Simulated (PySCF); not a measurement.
## Vertical ionisation of several complexes

Computed with PySCF 2.14.0, r2SCAN, def2-SVP on the ligands and scalar-relativistic core potentials on the metal (def2; Stuttgart 1997 for actinides; CRENBL for Ra), no spin-orbit coupling, vacuum. One electron is taken off at the relaxed geometry; the lower of the one or two spin states computed is given. Charges are Mulliken's.

| compound | state | point group | M–first ligand (Å) | ionisation energy (eV) | −ε(HOMO) (eV) | state after | change of charge on M (e) | spin on M after (e) |
| --- | --- | --- | --- | --- | --- | --- | --- | --- |
| Pb(CH3)2 | singlet | C2v | 2.313 | 7.90 | 5.21 | doublet | 0.44 | 0.39 |
| Pb(CN)2 | singlet | C2v | 2.289 | 10.63 | 7.92 | doublet | 0.39 | 0.23 |
| Pt(H2O)3 | singlet | C3h | 2.403 | 6.33 | 3.15 | doublet | 0.74 | 0.91 |
| ReO3(CH3) | singlet | C3v | 1.710 | 11.64 | 8.43 | doublet | 0.15 | -0.24 |
| OsO3(OH)2 | singlet | Cs | 1.714 | 11.27 | 8.18 | doublet | 0.10 | -0.17 |

(1) What follows for compound WO2F2, state singlet, point group C2v, M–first ligand (Å) 1.704?

One start shape was tried for each compound. Distances are means of the shortest metal–ligand contacts. Open shells may have lower solutions than those found. Not shown here to be minima: Pb(CH3)2, Pb(CN)2, Pt(H2O)3, ReO3(CH3), WO2F2, OsO3(OH)2. Where the spin on M lies well between 0 and 1 the hole is shared, which such functionals overdo.

Results:

(1) ionisation energy (eV): 11.97, −ε(HOMO) (eV): 8.50, state after: doublet, change of charge on M (e): 0.25, spin on M after (e): -0.25.

Cost: 16 timed runs behind this (inputs of 5 to 10 atoms) needed 2.9 s to 2.3 min of wall time each (median 28 s), on 2 threads of various Arm Neoverse and Intel Xeon processors. The hosts were shared with other jobs, which can slow a run.
